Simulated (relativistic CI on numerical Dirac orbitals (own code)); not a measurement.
# Rf L: computed level list

Calculated at this level of theory: Dirac-Coulomb-Breit CI, KLI orbitals optimised for each configuration, model QED (radiative potential, 1s self-energy scaled to tabulated hydrogen-like ionisation energies), unscaled Slater integrals (own radial code, finite nucleus).

Configuration list (outside the closed core [Ar] 3d10): 4s2.4p6.4d10.4f9, 4s2.4p6.4d9.4f10, 4s2.4p5.4d10.4f10, 4s2.4p6.4d10.4f7.5s2, 4s.4p6.4d10.4f10, 4p6.4d10.4f11, 4p6.4d10.4f10.5s, 4p6.4d10.4f9.5s2. Levels of other configurations are missing.

The lowest level is 4s2.4p6.4d10.4f9 4I°_15/2, with 39 % of that term; Hund's rules for 4s2.4p6.4d10.4f9 give 6H° with J = 15/2, of which the calculation keeps J, while another term leads.

```
No.     Configuration  Term     J  E (cm⁻¹)   %  Next component (%)  Lifetime (s)   jj configuration (%)
  1  4s2.4p6.4d10.4f9   4I°  15/2         0  39              31 6H°                         4f7/2^3 (95)
  2  4s2.4p6.4d10.4f9   4F°   9/2     38404  35              23 2G°                         4f7/2^3 (96)
  3  4s2.4p6.4d10.4f9   4G°  11/2     53333  40              21 2H°      5.06e+00           4f7/2^3 (92)
  4  4s2.4p6.4d10.4f9   2P°   3/2     71082  28              25 4D°                         4f7/2^3 (97)
  5  4s2.4p6.4d10.4f9   2D°   5/2    119571  29              22 2F°      3.88e-02           4f7/2^3 (91)
  6  4s2.4p6.4d10.4f9   2F°   7/2    140522  30              21 4D°      9.76e-02           4f7/2^3 (82)
  7  4s2.4p6.4d10.4f9   6H°  13/2    186640  55              31 4I°      4.37e-06   4f5/2^5 4f7/2^4 (95)
  8  4s2.4p6.4d10.4f9   6H°  15/2    198068  40              22 2L°      5.26e-06   4f5/2^5 4f7/2^4 (93)
  9  4s2.4p6.4d10.4f9   6F°  11/2    213682  40              29 4G°      1.04e-05   4f5/2^5 4f7/2^4 (93)
 10  4s2.4p6.4d10.4f9   4F°   7/2    220112  33              24 4G°      4.49e-06   4f5/2^5 4f7/2^4 (97)
 11  4s2.4p6.4d10.4f9   6F°   9/2    223813  26              24 4G°      4.79e-06   4f5/2^5 4f7/2^4 (94)
 12  4s2.4p6.4d10.4f9   4K°  17/2    231187  46              24 4L°      2.26e-05  4f5/2^5 4f7/2^4 (100)
 13  4s2.4p6.4d10.4f9   4M°  21/2    236273  54              38 2N°                 4f5/2^5 4f7/2^4 (98)
 14  4s2.4p6.4d10.4f9   4L°  19/2    239509  49              27 2M°      1.61e-01   4f5/2^5 4f7/2^4 (99)
 15  4s2.4p6.4d10.4f9   4D°   1/2    241549  53              23 6F°      5.24e-06   4f5/2^5 4f7/2^4 (97)
 16  4s2.4p6.4d10.4f9   4D°   5/2    247518  42              27 6F°      7.94e-06   4f5/2^5 4f7/2^4 (95)
 17  4s2.4p6.4d10.4f9   4H°  13/2    264679  33              22 2I°      1.54e-05   4f5/2^5 4f7/2^4 (97)
 18  4s2.4p6.4d10.4f9   2I°  11/2    269861  25              22 4G°      6.99e-06   4f5/2^5 4f7/2^4 (91)
 19  4s2.4p6.4d10.4f9   2H°   9/2    272732  26              20 4F°      6.31e-06   4f5/2^5 4f7/2^4 (92)
 20  4s2.4p6.4d10.4f9   4G°   5/2    278408  26              19 6P°      6.24e-06   4f5/2^5 4f7/2^4 (91)
 21  4s2.4p6.4d10.4f9   2K°  15/2    284766  42              21 4I°      3.33e-04   4f5/2^5 4f7/2^4 (97)
 22  4s2.4p6.4d10.4f9   4P°   3/2    284971  31              21 4F°      6.07e-06   4f5/2^5 4f7/2^4 (97)
 23  4s2.4p6.4d10.4f9   2H°   9/2    293881  37              30 2G°      7.16e-05   4f5/2^5 4f7/2^4 (97)
 24  4s2.4p6.4d10.4f9   2F°   7/2    294883  27              19 6P°      2.57e-05   4f5/2^5 4f7/2^4 (87)
 25  4s2.4p6.4d10.4f9   2D°   3/2    302608  37              29 4F°      4.74e-05   4f5/2^5 4f7/2^4 (95)
 26  4s2.4p6.4d10.4f9   2F°   5/2    303673  33              21 4F°      4.50e-05   4f5/2^5 4f7/2^4 (96)
 27  4s2.4p6.4d10.4f9   4G°   7/2    308886  29              15 2F°      1.01e-05   4f5/2^5 4f7/2^4 (92)
 28  4s2.4p6.4d10.4f9   2H°  11/2    313038  33              20 4I°      3.29e-05   4f5/2^5 4f7/2^4 (90)
 29  4s2.4p6.4d10.4f9   2I°  13/2    320878  42              18 2K°      1.70e-05   4f5/2^5 4f7/2^4 (96)
 30  4s2.4p6.4d10.4f9   2L°  17/2    346784  44              22 4K°      2.51e-04   4f5/2^5 4f7/2^4 (88)
 31  4s2.4p6.4d10.4f9   2H°  11/2    361457  29              22 4H°      1.89e-05   4f5/2^5 4f7/2^4 (85)
 32  4s2.4p6.4d10.4f9   2G°   7/2    361602  28              20 4H°      1.07e-05   4f5/2^5 4f7/2^4 (80)
 33  4s2.4p6.4d10.4f9   4I°  13/2    364060  28              27 2K°      5.42e-05   4f5/2^5 4f7/2^4 (90)
 34  4s2.4p6.4d10.4f9   4G°   9/2    371088  39              19 4F°      9.30e-06   4f5/2^5 4f7/2^4 (90)
 35  4s2.4p6.4d10.4f9   2K°  15/2    381391  38              32 4K°      5.41e-05   4f5/2^5 4f7/2^4 (88)
 36  4s2.4p6.4d10.4f9   2H°   9/2    385713  40              21 2G°      7.52e-05   4f5/2^5 4f7/2^4 (89)
 37  4s2.4p6.4d10.4f9   4D°   5/2    390178  31              23 4P°      9.00e-06   4f5/2^5 4f7/2^4 (79)
 38  4s2.4p6.4d10.4f9   4F°   7/2    390672  29              23 4D°      2.32e-05   4f5/2^5 4f7/2^4 (86)
 39  4s2.4p6.4d10.4f9   6H°  11/2    397574  49              23 4G°      2.38e-06   4f5/2^4 4f7/2^5 (86)
 40  4s2.4p6.4d10.4f9   4P°   3/2    398179  26              20 4D°      6.00e-06   4f5/2^5 4f7/2^4 (94)
 41  4s2.4p6.4d10.4f9   2F°   5/2    400126  35              15 2D°      9.04e-06   4f5/2^5 4f7/2^4 (79)
 42  4s2.4p6.4d10.4f9   6F°   9/2    410291  37              25 6H°      2.65e-06   4f5/2^4 4f7/2^5 (94)
 43  4s2.4p6.4d10.4f9   2I°  11/2    415753  30              27 4H°      4.82e-05   4f5/2^5 4f7/2^4 (84)
 44  4s2.4p6.4d10.4f9   4I°  15/2    417640  25              25 4M°      2.68e-06   4f5/2^4 4f7/2^5 (94)
 45  4s2.4p6.4d10.4f9   6F°   3/2    422108  33              16 4P°      5.93e-06   4f5/2^4 4f7/2^5 (48)
 46  4s2.4p6.4d10.4f9   6F°   7/2    424743  31              29 2F°      2.35e-06   4f5/2^4 4f7/2^5 (91)
 47  4s2.4p6.4d10.4f9   6H°  13/2    426261  30              18 2I°      2.84e-06   4f5/2^4 4f7/2^5 (89)
 48  4s2.4p6.4d10.4f9   2I°  13/2    429724  43              31 4I°      4.70e-05   4f5/2^5 4f7/2^4 (93)
 49  4s2.4p6.4d10.4f9   4F°   5/2    435181  24              16 6F°      2.47e-06   4f5/2^4 4f7/2^5 (85)
 50  4s2.4p6.4d10.4f9   4K°  17/2    435481  43              41 4M°      4.61e-06   4f5/2^4 4f7/2^5 (99)
 51  4s2.4p6.4d10.4f9   4M°  19/2    437696  70              14 2M°      5.43e-06   4f5/2^4 4f7/2^5 (99)
 52  4s2.4p6.4d10.4f9   2P°   3/2    444275  30              20 6F°      4.42e-06   4f5/2^4 4f7/2^5 (57)
 53  4s2.4p6.4d10.4f9   2P°   1/2    445867  40              35 4D°      1.50e-05   4f5/2^5 4f7/2^4 (70)
 54  4s2.4p6.4d10.4f9   4F°   7/2    455943  35              35 2G°      1.63e-05   4f5/2^5 4f7/2^4 (64)
 55  4s2.4p6.4d10.4f9   4P°   1/2    459083  57              17 2P°      4.21e-06   4f5/2^4 4f7/2^5 (78)
 56  4s2.4p6.4d10.4f9   2O°  21/2    460202  42              38 4M°      7.09e-06   4f5/2^4 4f7/2^5 (97)
 57  4s2.4p6.4d10.4f9   4K°  15/2    462599  40              19 4I°      4.41e-06   4f5/2^4 4f7/2^5 (96)
 58  4s2.4p6.4d10.4f9   6P°   7/2    463617  31              19 4D°      4.93e-06   4f5/2^4 4f7/2^5 (82)
 59  4s2.4p6.4d10.4f9   2H°   9/2    464585  41              20 2G°      1.52e-05   4f5/2^5 4f7/2^4 (70)
 60  4s2.4p6.4d10.4f9   2M°  19/2    464637  35              33 4L°      6.44e-06   4f5/2^4 4f7/2^5 (99)
 61  4s2.4p6.4d10.4f9   4G°  11/2    464893  24              22 2H°      3.37e-06   4f5/2^4 4f7/2^5 (88)
 62  4s2.4p6.4d10.4f9   6P°   5/2    465592  24              19 4F°      3.12e-06   4f5/2^4 4f7/2^5 (86)
 63  4s2.4p6.4d10.4f9   4I°  13/2    469153  26              23 4H°      4.58e-06   4f5/2^4 4f7/2^5 (95)
 64  4s2.4p6.4d10.4f9   4I°   9/2    472432  27              24 4G°      4.48e-06   4f5/2^4 4f7/2^5 (76)
 65  4s2.4p6.4d10.4f9   6P°   3/2    484811  42              24 2D°      3.46e-06   4f5/2^4 4f7/2^5 (97)
 66  4s2.4p6.4d10.4f9   2L°  17/2    484843  46              34 2M°      1.01e-05   4f5/2^4 4f7/2^5 (95)
 67  4s2.4p6.4d10.4f9   4K°  11/2    485999  25              22 4G°      3.83e-06   4f5/2^4 4f7/2^5 (94)
 68  4s2.4p6.4d10.4f9   4G°   5/2    488434  43              28 4F°      4.87e-06   4f5/2^4 4f7/2^5 (94)
 69  4s2.4p6.4d10.4f9   4F°   9/2    489874  30              23 4I°      5.25e-06   4f5/2^4 4f7/2^5 (94)
 70  4s2.4p6.4d10.4f9   4H°   7/2    491949  39              27 4F°      4.32e-06   4f5/2^4 4f7/2^5 (86)
```

Energies count from the lowest computed level; ° marks odd parity; lifetimes are radiative, by E1, M1, E2, M2 decay to levels of this space only; some are left blank where a channel outside the calculation adds to the decay or the decay crosses a small, uncertain gap. Filled j subshells are mostly left out of the jj labels.

The mean weight of the leading LS term, summed over parents, in these 70 levels is 36 %, and that of the leading jj configuration (from the same eigenvectors) 89 %, so jj coupling describes them better and the LS labels are nominal.

At this charge energies of transitions that change n are usually good to better than 1 %, and those within a shell (Δn = 0) to a few per cent.

LS names give the leading component of a level, which can be under half, so a name can repeat, a term be missing and a line seem to break the LS rules.

Cost: the run behind this took 1.5 s of wall time on one thread (processor not recorded).
